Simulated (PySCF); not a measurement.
H3F2GaS (SMILES S.[F][GaH][F]), singlet, at the geometry of the source list (in this run its highest filled SCF level lies above zero, so its values depend strongly on the basis, on diffuse functions most of all), atoms displaced at random by about 0.08 Å a coordinate; DF-R2SCAN/STO-3G, gradient run with PySCF.

PySCF was given this input:
```python
from pyscf import gto, scf, dft

mol = gto.M(
    atom='''
Ga    0.246195   -0.606947   -0.741500
H    -0.169313   -1.820929   -0.846303
F     1.756987   -0.159921   -0.175899
F    -0.296215    0.382090   -2.205487
S    -1.024605    0.751705    0.922608
H    -0.482711    0.041056    1.947429
H    -0.164309    1.503578    0.854794
''',
    basis='sto-3g',
    charge=0,
    spin=0,
    verbose=4,
)

mf = dft.RKS(mol)
mf.xc = 'r2scan'
mf = mf.density_fit(auxbasis='def2-universal-jkfit')
mf.kernel()
g = mf.nuc_grad_method()
g.auxbasis_response = False
grad = g.kernel()
```

Task: Write the output that PySCF gives for this input, abridged.

Result: 
```
PySCF version 2.14.0

[INPUT] verbose = 4
[INPUT] num. atoms = 7
[INPUT] num. electrons = 68
[INPUT] charge = 0
[INPUT] spin (= nelec alpha-beta = 2S) = 0
[INPUT] symmetry False subgroup None
[INPUT] Mole.unit = angstrom
[INPUT] Symbol           X                Y                Z      unit          X                Y                Z       unit  Magmom
[...]
nuclear repulsion = 386.727444673779
number of shells = 22
number of NR pGTOs = 120
number of NR cGTOs = 40
basis = sto-3g
ecp = {}

******** <class 'pyscf.df.df_jk.DFRKS'> ********
method = DFRKS
initial guess = minao
damping factor = 0
level_shift factor = 0
DIIS = <class 'pyscf.scf.diis.CDIIS'>
diis_start_cycle = 1
diis_space = 8
diis_damp = 0
SCF conv_tol = 1e-09
SCF conv_tol_grad = None
SCF max_cycles = 50
direct_scf = False
XC library pyscf.dft.libxc version 7.1.2
    S. Lehtola, C. Steigemann, M. J. T. Oliveira, and M. A. L. Marques,  SoftwareX 7, 1–5 (2018)
XC functionals = r2scan
    J. W. Furness, A. D. Kaplan, J. Ning, J. P. Perdew, and J. Sun,  J. Phys. Chem. Lett. 11, 8208–8215 (2020)
    J. W. Furness, A. D. Kaplan, J. Ning, J. P. Perdew, and J. Sun,  J. Phys. Chem. Lett. 11, 9248–9248 (2020)
    J. W. Furness, A. D. Kaplan, J. Ning, J. P. Perdew, and J. Sun,  J. Phys. Chem. Lett. 11, 8208–8215 (2020)
    J. W. Furness, A. D. Kaplan, J. Ning, J. P. Perdew, and J. Sun,  J. Phys. Chem. Lett. 11, 9248–9248 (2020)
radial grids:
    Treutler-Ahlrichs [JCP 102, 346 (1995); DOI:10.1063/1.469408] (M4) radial grids

becke partition: Becke, JCP 88, 2547 (1988); DOI:10.1063/1.454033
pruning grids: <function nwchem_prune>
grids dens level: 3
symmetrized grids: False
atomic radii adjust function: <function treutler_atomic_radii_adjust>
small_rho_cutoff = 0
Set gradient conv threshold to 3.16228e-05
Initial guess from minao.
tot grids = 97736
init E= -2492.6296777467
[...]
cycle= 1 E= -2494.32331194159  delta_E= -1.69  |g|= 0.624  |ddm|= 3.03
[...]
cycle= 2 E= -2466.4320349022  delta_E= 27.9  |g|= 8.96  |ddm|= 11.2
[...]
cycle= 3 E= -2491.11943529586  delta_E= -24.7  |g|= 2.41  |ddm|= 9.05
[...]
cycle= 4 E= -2494.52419459388  delta_E= -3.4  |g|= 0.419  |ddm|= 5.59
[...]
cycle= 5 E= -2494.5582004636  delta_E= -0.034  |g|= 0.249  |ddm|= 0.997
[...]
cycle= 6 E= -2494.57633703794  delta_E= -0.0181  |g|= 0.139  |ddm|= 0.619
[...]
cycle= 7 E= -2494.58410174026  delta_E= -0.00776  |g|= 0.0244  |ddm|= 0.275
[...]
cycle= 8 E= -2494.5844215493  delta_E= -0.00032  |g|= 0.00794  |ddm|= 0.0794
[...]
cycle= 9 E= -2494.58444602548  delta_E= -2.45e-05  |g|= 0.00218  |ddm|= 0.0162
[...]
cycle= 10 E= -2494.58444788571  delta_E= -1.86e-06  |g|= 0.000479  |ddm|= 0.00538
[...]
cycle= 11 E= -2494.58444799954  delta_E= -1.14e-07  |g|= 8.15e-05  |ddm|= 0.00112
[...]
cycle= 12 E= -2494.58444800275  delta_E= -3.22e-09  |g|= 9.09e-06  |ddm|= 0.000227
[...]
cycle= 13 E= -2494.58444800279  delta_E= -3.64e-11  |g|= 1.18e-06  |ddm|= 1.83e-05
[...]
Extra cycle  E= -2494.58444800278  delta_E= 9.09e-12  |g|= 3.94e-06  |ddm|= 9.78e-06
converged SCF energy = -2494.58444800278

******** <class 'pyscf.df.grad.rks.Gradients'> for <class 'pyscf.df.df_jk.DFRKS'> ********
unit = Eh/Bohr
grid_response = False
--------------- DFRKS gradients ---------------
         x                y                z
0 Ga    -0.0381266397     0.0295685582     0.0375597452
1 H     0.0049483331    -0.0250666750    -0.0010940118
2 F     0.0345384213    -0.0087962626     0.0157186144
3 F    -0.0158682298     0.0130358907    -0.0352020021
4 S     0.1836633675     0.1431809459    -0.0170831632
5 H    -0.0027893013    -0.0048302323    -0.0022634375
6 H    -0.1747750527    -0.1532915523     0.0041587956
----------------------------------------------
```
